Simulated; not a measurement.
Consider the redistribution: `CCB(C)[SiH3]` + `CBS[SiH2]C` → `CBB(C)[SiH3]` + `CCS[SiH2]C`.

Isolated molecules relaxed with PBE0-D4/def2-TZVP; ΔE leaves out vibrations. CCSD(T)/CBS adds triple-zeta CCSD(T) − MP2 to the extrapolated MP2 energy (def2 sets, frozen cores). DFT in def2-TZVPP. One conformer a species, not always the lowest.

CCSD(T)/CBS gives +145.8 kJ/mol.

Task: Another level gave +148.5 kJ/mol. Which?
A. MP2/def2-TZVPP
B. PBE0/def2-TZVPP
C. CCSD(T)/def2-TZVPP
D. PBE-D4/def2-TZVPP

Result: C. CCSD(T)/def2-TZVPP 148.5, PBE0 139.1, MP2/def2-TZVPP 155.2, PBE-D4 134.8 kJ/mol.

Largest T1 diagnostic among the species: 0.013.

In def2-TZVPP, CCSD(T) changes the Hartree–Fock value by +3.6 kJ/mol (the triples alone add +0.9 kJ/mol) and MP2 changes it by +10.3 kJ/mol. From PBE to PBE0 (25 % exact exchange), in def2-TZVPP and without D4, ΔE moves by +5.0 kJ/mol.

CCSD(T)/CBS has its own doubt, a few kJ/mol and more with outer-core shells, so smaller differences from it don't rank the levels.

Wall-clock times of runs on species here: CCSD(T)/def2-TZVPP single point (4 runs), 4.6 s to 17 min each. They ran on 2 to 4 threads of various AMD EPYC, Arm Neoverse and Intel Xeon processors, plus one NVIDIA H100 GPU for one of the runs. Shared hosts and GPUs; development build.
